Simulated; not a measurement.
The gradient vanishes at this geometry of C3H8Si2.

```xyz
13

Si     1.9599     0.4024    -0.3973
C     -1.7808     0.4597    -0.7682
C     -1.6628     1.0278     0.3889
C     -1.3450    -0.4647     0.3653
Si     0.4181    -1.1253     0.5099
H      3.3544    -0.1309    -0.2776
H      1.6825     0.6549    -1.8482
H      1.9033     1.7182     0.3175
H     -2.0139     0.5129    -1.8252
H     -1.7242     1.9085     1.0174
H     -2.1151    -1.1392     0.7749
H      0.7715    -1.3839     1.9472
H      0.5522    -2.4403    -0.2045
```
Charge 0, spin multiplicity 1.

Q: Minimum or saddle, according to PBE/def2-TZVP, restricted?

A: Minimum. Modes (cm⁻¹): 53, 81, 108, 225, 303, 343, 401, 496, 558, 561, 631, 668, 754, 765, 807, 851, 898, 902, 907, 915, 971, 1012, 1104, 1258, 1691, 2123, 2127, 2145, 2156, 2160, 2946, 3184, 3230. Another start of this set ends 34.8 kcal/mol lower at this level (C1C[Si][SiH2]C1; C1).
